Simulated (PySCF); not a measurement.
O$_{2}$Se, charge +1, doublet, geometry from GFN2-xTB (a state made from the parent by changing its charge; the spin is typed, not shown lowest).

Here is a job for PySCF.
```python
from pyscf import gto, scf, solvent

mol = gto.Mole()
mol.atom = '''
    O    -1.282020   -0.604343    0.046284
    Se   -0.015737    0.244394   -0.023268
    O     1.348902   -0.434332    0.052605
'''
mol.basis = '6-31g*'
mol.charge = 1
mol.spin = 1
mol.verbose = 4
mol.build()

mf = scf.UHF(mol)
mf = mf.PCM()
mf.with_solvent.method = 'IEF-PCM'
mf.with_solvent.eps = 46.826
mf.with_solvent.vdw_scale = 1.1
mf.kernel()
```

Task: Estimate the nuclear repulsion energy that HF/6-31G*, IEF-PCM(dimethylsulfoxide) run with PySCF returns for this input.

Result: 201.4915 Eh

Task: What number of basis functions does HF/6-31G*, IEF-PCM(dimethylsulfoxide) give?

Result: 60

Task: Give the <S^2> at the level HF/6-31G*, IEF-PCM(dimethylsulfoxide).

Result: 0.819

The <S^2> belongs to the state on which the SCF converged, which isn't shown to be the lowest. The nuclear repulsion energy and the number of basis functions don't depend on that state.
